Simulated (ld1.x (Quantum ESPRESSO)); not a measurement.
What one change does to a pseudopotential (polonium, TM)

Po, norm-conserving Troullier–Martins (Kleinman–Bylander form), made with ld1.x (Quantum ESPRESSO) 7.5 (Wu–Cohen, fully relativistic). Core [Xe] 4f14 5d10, reference 6s2 6p1 (charge +3). Waves: 6p (bound): rc 2.25 bohr; 6d channel at -0.1 Ry: rc 2.15 bohr; 6s (bound): rc 1.55 bohr. Local part: the s channel. Core correction: Bessel-smoothed model core inside 1.50 bohr.

Open shells are filled in proportion to 2j + 1 (rel_dist='average').

Change: local potential all-electron potential smoothed inside 1.20 bohr (lloc = -2).

Cutoffs: the cutoffs (Ry, on a coarse ladder) from which the occupation-weighted sum of valence levels, in a spherical-Bessel basis at the reference potential, stays within 10 and 1 mRy of its value at 400 Ry; they do not see the model core or the augmentation charge, which bear on the density cutoff. Errors are all-electron minus pseudo energies relative to the spin-unpolarised reference configuration.

**Question.** Predict the effect on cutoff, ghosts and configuration errors.

**Answer.** The potential gets neither clearly harder nor softer (50 Ry and 100 Ry → 50 Ry and 100 Ry); a bound ghost appears in p, s, which as a rule spoils a file; the number of tests that count goes from 7 to 1; the range in which the s phases agree widens (upper end -0.2 → 1.0); the range in which the p3/2 phases agree widens (upper end 1.9 → 3.2). In the separable form a ghost depends on how the local part lies against the semilocal potential of the channel, so the choice of the local part can create or remove one.

| quantity | base | changed |
| --- | --- | --- |
| cutoff, loose | 50 Ry | 50 Ry |
| cutoff, tight | 100 Ry | 100 Ry |
| bound ghosts | none | s, p3/2, p1/2 |
| tests counted (converged, no solver errors) | 7 of 7 | 1 of 7 |
| error for 6s2 6p0, meV [ΔE 34.93 eV] | -54 | -58 |
| s: phases at 2.46 bohr within 0.05 rad from the reference energy up to (Ry; the scan ends near 5) | -0.2 | 1.0 |
| p1/2: phases at 2.46 bohr within 0.05 rad from the reference energy up to (Ry; the scan ends near 5) | 2.2 | 2.5 |
| p3/2: phases at 2.46 bohr within 0.05 rad from the reference energy up to (Ry; the scan ends near 5) | 1.9 | 3.2 |
| d3/2: phases at 2.46 bohr within 0.05 rad from the reference energy up to (Ry; the scan ends near 5) | 2.6 | 0.1 |
| d5/2: phases at 2.46 bohr within 0.05 rad from the reference energy up to (Ry; the scan ends near 5) | 2.1 | -0.0 |

Changed file: Tests not counted: 6s2 6p4 (solver errors, printed error -7.1 eV); 6s2 6p3 (solver errors, printed error -4.4 eV); 6s2 6p2 (solver errors, printed error +1.2 eV); 6s2 6p3.5 (solver errors, printed error -5.7 eV); 6s2 6p4.3 (solver errors, printed error -214 eV); 6s0 6p6 (solver errors, printed error -155 eV). A true bound ghost makes a file unfit for plane-wave use even where its test errors are small: the radial tests pick states by their node count and pass the ghost by. Where a test does run into it, the solver fails or the error is huge.

The phases are scanned on a grid, which can step over a narrow ghost, so a range of agreement may be shorter than given.

Of two timed runs behind this, the shorter needed 2.1 s of wall time and the longer 2.9 s, on one thread (processor not recorded).
